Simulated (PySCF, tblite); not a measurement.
Isomers of C4H13ClSi3. Computed values, GFN2-xTB/tblite, gas phase, harmonic and unscaled. The method is semi-empirical: single wavenumbers can be off by several per cent or more. Modes of hydrogen on silicon can be 10 to 20 % off. One conformer each.

Electronic energies: PBE0/pcSseg-1 single points on the GFN2-xTB geometries (PySCF, gas phase).

| SMILES | electronic energy, lowest = 0 (kcal/mol) |
| --- | --- |
| C=C(C)[SiH2][C@H]([SiH3])[SiH2]Cl | 0.0 |
| [SiH3]C[C@@H]1C[Si@H](CCl)[SiH2]1 | 35.2 |
| [SiH3]C[SiH2]/C=C\[SiH2]CCl | 36.3 |

Problem. How do GFN2-xTB zero-point energies change the relative energies?

Solution. 
```json
{"SMILES": "C=C(C)[SiH2][C@H]([SiH3])[SiH2]Cl", "ZPE (kcal/mol)": "90.4", "of it from modes above 1550 cm⁻¹": "50.7", "electronic (kcal/mol)": "0.0", "with ZPE, lowest = 0 (kcal/mol)": "0.0", "lowest mode (cm⁻¹)": "14i", "rings": "0"}
{"SMILES": "[SiH3]C[C@@H]1C[Si@H](CCl)[SiH2]1", "ZPE (kcal/mol)": "92.9", "of it from modes above 1550 cm⁻¹": "48.8", "electronic (kcal/mol)": "35.2", "with ZPE, lowest = 0 (kcal/mol)": "37.7", "lowest mode (cm⁻¹)": "30", "rings": "1"}
{"SMILES": "[SiH3]C[SiH2]/C=C\\[SiH2]CCl", "ZPE (kcal/mol)": "89.5", "of it from modes above 1550 cm⁻¹": "50.2", "electronic (kcal/mol)": "36.3", "with ZPE, lowest = 0 (kcal/mol)": "35.3", "lowest mode (cm⁻¹)": "17", "rings": "0"}
```

The zero-point energies span 3.4 kcal/mol, from `[SiH3]C[SiH2]/C=C\[SiH2]CCl` to `[SiH3]C[C@@H]1C[Si@H](CCl)[SiH2]1`. Slightly imaginary modes are left out of the zero-point energy: `C=C(C)[SiH2][C@H]([SiH3])[SiH2]Cl` 13.6i cm⁻¹. The lowest isomer stays, but the order above it changes.

Problem. And how do the electronic energies of GFN2-xTB itself compare?

Solution. `C=C(C)[SiH2][C@H]([SiH3])[SiH2]Cl` 0.0; `[SiH3]C[C@@H]1C[Si@H](CCl)[SiH2]1` 33.7; `[SiH3]C[SiH2]/C=C\[SiH2]CCl` 40.9 kcal/mol, lowest = 0. Against the energies above, taken from the same isomer `C=C(C)[SiH2][C@H]([SiH3])[SiH2]Cl`, the largest difference is 4.6 kcal/mol.

Wall-clock times with 21 atoms in the input: PBE0/pcSseg-1 NMR shielding in PySCF (3 runs), 90 s to 2.4 min each. They ran on one thread of various Arm Neoverse and Intel Xeon processors. The times give a sense of scale. The hosts were shared, so the times are rough.
